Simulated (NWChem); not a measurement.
```json
[
 {"": "A", "SMILES": "C(CC(Br)=C)Br", "formula": "C4H6Br2", "geometry optimised at": "PBE0/def2-SVP"},
 {"": "B", "SMILES": "[NH2][Ge][F]", "formula": "GeNH2F, singlet", "geometry optimised at": "PBE0/def2-SVP"},
 {"": "C", "SMILES": "[SiH3][Pb][SiH3]", "formula": "PbSi2H6, singlet", "geometry optimised at": "PBE-D3(BJ)/def2-SVP"},
 {"": "D", "SMILES": "[HfH4]", "formula": "HfH4", "geometry optimised at": "PBE-D3(BJ)/def2-SVP"}
]
```

Task: Rank by dipole moment, lowest first, as NWChem gives it at PBE/def2-SVP; def2 core potentials past Kr. Flexible species stand in one conformer each, which need not be the lowest.

Result: D (0.00 D), A (1.61 D), C (2.19 D), B (2.54 D)
